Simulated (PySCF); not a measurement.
Two-component Hartree-Fock for Es⁵⁹⁺ (einsteinium, charge +59)

Start: [Kr] 4d4; 4d3/2 filled at m_j = -3/2, -1/2, +1/2, +3/2. Calculated with PySCF 2.14 in an uncontracted even-tempered set (16 s from 10 bohr⁻², ratio 2.8; 14 p from 13 bohr⁻², ratio 2.8; 9 d from 13 bohr⁻², ratio 2.8; 3 f from 50 bohr⁻², ratio 3): generalised Hartree-Fock with the X2C-1e Hamiltonian and a Gaussian nucleus; one run each with spin-orbit coupling (SO) switched off, then screened by Boettger's factors.

| spinor shell | electrons | ε, spin-free (eV) | ε, screened SO (eV) | weight of nominal j (screened SO) | rms radius, screened SO (bohr) |
| --- | --- | --- | --- | --- | --- |
| 1s1/2 | 2 | -142722.5 | -142585.6 | 1.000 | 0.0136 |
| 2s1/2 | 2 | -30370.6 | -30322.0 | 1.000 | 0.0552 |
| 2p1/2 | 2 | -25259.2 | -29414.9 | 1.000 | 0.0459 |
| 2p3/2 | 4 | -25259.2 | -23858.7 | 1.000 | 0.0563 |
| 3s1/2 | 2 | -10326.0 | -10306.7 | 1.000 | 0.140 |
| 3p1/2 | 2 | -8898.1 | -9901.3 | 1.000 | 0.132 |
| 3p3/2 | 4 | -8898.1 | -8541.5 | 1.000 | 0.152 |
| 3d3/2 | 4 | -7788.1 | -7943.5 | 1.000 | 0.131 |
| 3d5/2 | 6 | -7788.1 | -7667.4 | 1.000 | 0.136 |
| 4s1/2 | 2 | -4757.2 | -4749.4 | 1.000 | 0.291 |
| 4p1/2 | 2 | -4238.1 | -4585.6 | 1.000 | 0.285 |
| 4d3/2 | 4 | -3825.4 | -3867.9 | 1.000 | 0.300 |

(1) Where does 4p3/2 lie, and what is the 4p spin-orbit splitting (screened SO)?

```csv
quantity,spin-free,screened SO
E (hartree),-31006.85487,-31157.73265
M_J,0,0
⟨J²⟩,4.000,0.000
⟨L²⟩,6.000,2.717
⟨S²⟩,6.000,2.717
```

Breit and QED terms are absent; they matter most for the inner s and p1/2 levels.

Densities and radii are taken from the X2C orbitals without a picture-change correction, which distorts them close to the nucleus.

Without spin-orbit coupling the j labels of p, d and f shells carry no meaning; the spin-free column gives the mean over the occupied spinors of each nl shell, and its ⟨J²⟩ belongs to a mixture of degenerate components.

Results:

(1) At -4111.0 eV, 474.53 eV above 4p1/2.

Cost: of two timed runs behind this, the shorter needed 11 s of wall time and the longer 22 s, on one thread of Arm Neoverse N1. The hosts were shared, so the times are rough. Work shared with other runs, such as the integrals, isn't counted.
